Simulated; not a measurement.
Species: Ag. Configuration: [Kr] 4d10 5s1.

All-electron calculation, Dirac Kohn-Sham, PBEsol, spin-unpolarised, spherical densities, finite nucleus; Fermi nuclear charge, rms radius 4.5454 fm. Program: a radial shooting solver on a logarithmic mesh with Libxc functionals.

Energy parts (hartree):
part                        energy
total                  -5314.59831
kinetic                 5561.20874
electron-nucleus      -12891.38876
Hartree                 2162.45013
exchange-correlation    -146.86842

Orbitals (lengths in bohr, moments of r in powers of bohr; <r^-3> diverges for s and p1/2; r(max) is where P^2 peaks):
orbital,occ.,eigenvalue (hartree),<1/r>,<r^-3>,r(max),small-component weight
1s1/2,2,-929.7644,49.41,-,0.02016,2.96e-02
2s1/2,2,-136.8695,11.38,-,0.1141,6.20e-03
2p1/2,2,-127.2156,11.37,-,0.08820,6.22e-03
2p3/2,4,-120.7780,10.68,3493,0.09246,5.97e-03
3s1/2,2,-25.08420,3.981,-,0.3330,1.74e-03
3p1/2,2,-21.24304,3.887,-,0.3193,1.69e-03
3p3/2,4,-20.10688,3.720,626.8,0.3293,1.62e-03
3d3/2,4,-13.29931,3.557,96.32,0.2721,1.51e-03
3d5/2,6,-13.07042,3.513,90.67,0.2749,1.49e-03
4s1/2,2,-3.48777,1.522,-,0.8223,4.43e-04
4p1/2,2,-2.27876,1.398,-,0.8595,3.84e-04
4p3/2,4,-2.09102,1.344,103.4,0.8847,3.64e-04
4d3/2,4,-0.28638,0.9794,8.932,1.030,2.08e-04
4d5/2,6,-0.26587,0.9621,8.241,1.042,2.02e-04
5s1/2,1,-0.16251,0.4104,-,2.491,3.74e-05

The highest occupied level is 5s1/2 at -4.422 eV. The electron density at the nucleus is 1.455e+05 e/bohr^3. The density falls to 0.001 e/bohr^3 at r = 4.25 bohr.

Run on one thread of a shared host, so times are rough (Arm Neoverse N1): 0.19 s of CPU time, 0.19 s wall, 15 iterations on 2440 mesh points.
